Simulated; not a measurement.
The geometry has Ih symmetry (within 0.05 Å) and had no frequency check at the DFT level, so a distortion to lower symmetry isn't ruled out.

## Al12P+ (charge 1, multiplicity 1)

These are PBE-D3(BJ)/def2-SVPD // B3LYP-D3(BJ)/def2-SVP values and carry that method's errors.

```yaml
HOMO: -8.53 eV
LUMO: -6.45 eV
HOMO–LUMO gap: 2.08 eV
vertical ionisation energy (Delta-SCF): 10.30 eV
vertical electron affinity (Delta-SCF): 4.86 eV
total_energy: -88379.00 eV
```

Bonds (Å): P1–Al2 2.657, P1–Al3 2.658, P1–Al4 2.658, P1–Al5 2.658, P1–Al6 2.658, P1–Al7 2.658, P1–Al8 2.657, P1–Al9 2.658, P1–Al10 2.659, P1–Al11 2.658, P1–Al12 2.658, P1–Al13 2.658, Al2–Al3 2.794, Al2–Al6 2.795, Al2–Al7 2.794, Al2–Al8 2.795, Al2–Al13 2.796, Al3–Al6 2.796, Al3–Al7 2.794, Al3–Al11 2.795, Al3–Al12 2.794, Al4–Al5 2.795, Al4–Al8 2.795, Al4–Al9 2.794, Al4–Al10 2.795, Al4–Al13 2.794, Al5–Al7 2.794, Al5–Al8 2.794, Al5–Al9 2.796, Al5–Al12 2.794, Al6–Al10 2.795, Al6–Al11 2.794, Al6–Al13 2.794, Al7–Al8 2.794, Al7–Al12 2.794, Al8–Al13 2.796, Al9–Al10 2.794, Al9–Al11 2.795, Al9–Al12 2.796, Al10–Al11 2.795, Al10–Al13 2.794, Al11–Al12 2.796. Angles (°): Al2–P1–Al3 63.4, Al2–P1–Al4 116.6, Al2–P1–Al5 116.6, Al2–P1–Al6 63.5, Al2–P1–Al7 63.4, Al2–P1–Al8 63.4, Al2–P1–Al9 180.0, Al2–P1–Al10 116.6, Al2–P1–Al11 116.6, Al2–P1–Al12 116.5, Al2–P1–Al13 63.5, Al3–P1–Al4 180.0, Al3–P1–Al5 116.5, Al3–P1–Al6 63.5, Al3–P1–Al7 63.4, Al3–P1–Al8 116.6, Al3–P1–Al9 116.6, Al3–P1–Al10 116.6, Al3–P1–Al11 63.5, Al3–P1–Al12 63.4, Al3–P1–Al13 116.6, Al4–P1–Al5 63.4, Al4–P1–Al6 116.5, Al4–P1–Al7 116.6, Al4–P1–Al8 63.5, Al4–P1–Al9 63.4, Al4–P1–Al10 63.4, Al4–P1–Al11 116.5, Al4–P1–Al12 116.6, Al4–P1–Al13 63.4, Al5–P1–Al6 180.0, Al5–P1–Al7 63.4, Al5–P1–Al8 63.4, Al5–P1–Al9 63.5, Al5–P1–Al10 116.6, Al5–P1–Al11 116.6, Al5–P1–Al12 63.4, Al5–P1–Al13 116.6, Al6–P1–Al7 116.6, Al6–P1–Al8 116.6, Al6–P1–Al9 116.5, Al6–P1–Al10 63.4, Al6–P1–Al11 63.4, Al6–P1–Al12 116.6, Al6–P1–Al13 63.4, Al7–P1–Al8 63.4, Al7–P1–Al9 116.6, Al7–P1–Al10 180.0, Al7–P1–Al11 116.6, Al7–P1–Al12 63.4, Al7–P1–Al13 116.6, Al8–P1–Al9 116.6, Al8–P1–Al10 116.6, Al8–P1–Al11 180.0, Al8–P1–Al12 116.5, Al8–P1–Al13 63.5, Al9–P1–Al10 63.4, Al9–P1–Al11 63.4, Al9–P1–Al12 63.5, Al9–P1–Al13 116.5, Al10–P1–Al11 63.4, Al10–P1–Al12 116.6, Al10–P1–Al13 63.4, Al11–P1–Al12 63.5, Al11–P1–Al13 116.5, Al12–P1–Al13 180.0, P1–Al2–Al3 58.3, P1–Al2–Al6 58.3, P1–Al2–Al7 58.3, P1–Al2–Al8 58.3, P1–Al2–Al13 58.3, Al3–Al2–Al6 60.0, Al3–Al2–Al7 60.0, Al3–Al2–Al8 108.0, Al3–Al2–Al13 108.0, Al6–Al2–Al7 108.0, Al6–Al2–Al8 108.0, Al6–Al2–Al13 60.0, Al7–Al2–Al8 60.0, Al7–Al2–Al13 108.0, Al8–Al2–Al13 60.0, P1–Al3–Al2 58.3, P1–Al3–Al6 58.3, P1–Al3–Al7 58.3, P1–Al3–Al11 58.3, P1–Al3–Al12 58.3, Al2–Al3–Al6 60.0, Al2–Al3–Al7 60.0, Al2–Al3–Al11 108.0, Al2–Al3–Al12 108.0, Al6–Al3–Al7 108.0, Al6–Al3–Al11 60.0, Al6–Al3–Al12 108.0, Al7–Al3–Al11 108.0, Al7–Al3–Al12 60.0, Al11–Al3–Al12 60.0, P1–Al4–Al5 58.3, P1–Al4–Al8 58.3, P1–Al4–Al9 58.3, P1–Al4–Al10 58.3, P1–Al4–Al13 58.3, Al5–Al4–Al8 60.0, Al5–Al4–Al9 60.0, Al5–Al4–Al10 108.0, Al5–Al4–Al13 108.0, Al8–Al4–Al9 108.0, Al8–Al4–Al10 108.0, Al8–Al4–Al13 60.0, Al9–Al4–Al10 60.0, Al9–Al4–Al13 108.0, Al10–Al4–Al13 60.0, P1–Al5–Al4 58.3, P1–Al5–Al7 58.3, P1–Al5–Al8 58.3, P1–Al5–Al9 58.3, P1–Al5–Al12 58.3, Al4–Al5–Al7 108.0, Al4–Al5–Al8 60.0, Al4–Al5–Al9 60.0, Al4–Al5–Al12 108.0, Al7–Al5–Al8 60.0, Al7–Al5–Al9 108.0, Al7–Al5–Al12 60.0, Al8–Al5–Al9 108.0, Al8–Al5–Al12 108.0, Al9–Al5–Al12 60.0, P1–Al6–Al2 58.3, P1–Al6–Al3 58.3, P1–Al6–Al10 58.3, P1–Al6–Al11 58.3, P1–Al6–Al13 58.3, Al2–Al6–Al3 60.0, Al2–Al6–Al10 108.0, Al2–Al6–Al11 108.0, Al2–Al6–Al13 60.0, Al3–Al6–Al10 108.0, Al3–Al6–Al11 60.0, Al3–Al6–Al13 108.0, Al10–Al6–Al11 60.0, Al10–Al6–Al13 60.0, Al11–Al6–Al13 108.0, P1–Al7–Al2 58.3, P1–Al7–Al3 58.3, P1–Al7–Al5 58.3, P1–Al7–Al8 58.3, P1–Al7–Al12 58.3, Al2–Al7–Al3 60.0, Al2–Al7–Al5 108.0, Al2–Al7–Al8 60.0, Al2–Al7–Al12 108.0, Al3–Al7–Al5 108.0, Al3–Al7–Al8 108.0, Al3–Al7–Al12 60.0, Al5–Al7–Al8 60.0, Al5–Al7–Al12 60.0, Al8–Al7–Al12 108.0, P1–Al8–Al2 58.3, P1–Al8–Al4 58.3, P1–Al8–Al5 58.3, P1–Al8–Al7 58.3, P1–Al8–Al13 58.3, Al2–Al8–Al4 108.0, Al2–Al8–Al5 108.0, Al2–Al8–Al7 60.0, Al2–Al8–Al13 60.0, Al4–Al8–Al5 60.0, Al4–Al8–Al7 108.0, Al4–Al8–Al13 60.0, Al5–Al8–Al7 60.0, Al5–Al8–Al13 108.0, Al7–Al8–Al13 108.0, P1–Al9–Al4 58.3, P1–Al9–Al5 58.3, P1–Al9–Al10 58.3, P1–Al9–Al11 58.3, P1–Al9–Al12 58.3, Al4–Al9–Al5 60.0, Al4–Al9–Al10 60.0, Al4–Al9–Al11 108.0, Al4–Al9–Al12 108.0, Al5–Al9–Al10 108.0, Al5–Al9–Al11 108.0, Al5–Al9–Al12 60.0, Al10–Al9–Al11 60.0, Al10–Al9–Al12 108.0, Al11–Al9–Al12 60.0, P1–Al10–Al4 58.3, P1–Al10–Al6 58.3, P1–Al10–Al9 58.3, P1–Al10–Al11 58.3, P1–Al10–Al13 58.3, Al4–Al10–Al6 108.0, Al4–Al10–Al9 60.0, Al4–Al10–Al11 108.0, Al4–Al10–Al13 60.0, Al6–Al10–Al9 108.0, Al6–Al10–Al11 60.0, Al6–Al10–Al13 60.0, Al9–Al10–Al11 60.0, Al9–Al10–Al13 108.0, Al11–Al10–Al13 108.0, P1–Al11–Al3 58.3, P1–Al11–Al6 58.3, P1–Al11–Al9 58.3, P1–Al11–Al10 58.3, P1–Al11–Al12 58.3, Al3–Al11–Al6 60.0, Al3–Al11–Al9 108.0, Al3–Al11–Al10 108.0, Al3–Al11–Al12 60.0, Al6–Al11–Al9 108.0, Al6–Al11–Al10 60.0, Al6–Al11–Al12 108.0, Al9–Al11–Al10 60.0, Al9–Al11–Al12 60.0, Al10–Al11–Al12 108.0, P1–Al12–Al3 58.3, P1–Al12–Al5 58.3, P1–Al12–Al7 58.3, P1–Al12–Al9 58.3, P1–Al12–Al11 58.3, Al3–Al12–Al5 108.0, Al3–Al12–Al7 60.0, Al3–Al12–Al9 108.0, Al3–Al12–Al11 60.0, Al5–Al12–Al7 60.0, Al5–Al12–Al9 60.0, Al5–Al12–Al11 108.0, Al7–Al12–Al9 108.0, Al7–Al12–Al11 108.0, Al9–Al12–Al11 60.0, P1–Al13–Al2 58.2, P1–Al13–Al4 58.3, P1–Al13–Al6 58.3, P1–Al13–Al8 58.3, P1–Al13–Al10 58.3, Al2–Al13–Al4 108.0, Al2–Al13–Al6 60.0, Al2–Al13–Al8 60.0, Al2–Al13–Al10 108.0, Al4–Al13–Al6 108.0, Al4–Al13–Al8 60.0, Al4–Al13–Al10 60.0, Al6–Al13–Al8 108.0, Al6–Al13–Al10 60.0, Al8–Al13–Al10 108.0.
Charge +1, spin multiplicity 1.
